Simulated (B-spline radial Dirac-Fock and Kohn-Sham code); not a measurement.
**Scattering functions of Bk³⁸⁺**

System: berkelium as Bk³⁸⁺, configuration [Kr] 4d10 4f13.

Model: Dirac-Fock densities. Program: a radial finite-basis atomic code. f₀ is the Fourier transform of the spherical electron density, S the Waller-Hartree incoherent function, and s = sin θ/λ.

```
s (Å⁻¹)      f₀       S
      0  59.000   0.000
   0.05  58.930   0.049
    0.1  58.722   0.194
   0.15  58.377   0.435
    0.2  57.899   0.766
   0.25  57.292   1.185
    0.3  56.564   1.684
   0.35  55.720   2.258
    0.4  54.769   2.900
   0.45  53.721   3.600
    0.5  52.584   4.353
    0.6  50.086   5.980
    0.7  47.361   7.718
    0.8  44.497   9.510
    0.9  41.574  11.311
      1  38.669  13.085
    1.1  35.846  14.806
    1.2  33.158  16.462
    1.4  28.332  19.554
    1.6  24.362  22.372
    1.8  21.250  24.962
      2  18.892  27.369
    2.5  15.244  32.721
      3  13.083  37.117
    3.5  11.281  40.556
      4   9.611  43.210
      5   7.010  47.018
      6   5.557  49.670
```

f₀ starts at the number of electrons, 59, and has fallen to half at s ≈ 1.35 Å⁻¹. The sum of ⟨r²⟩ over the electrons is 3.787 bohr².

Values without a named source are computed, but for edge energies of neutral atoms, which are taken from tables.
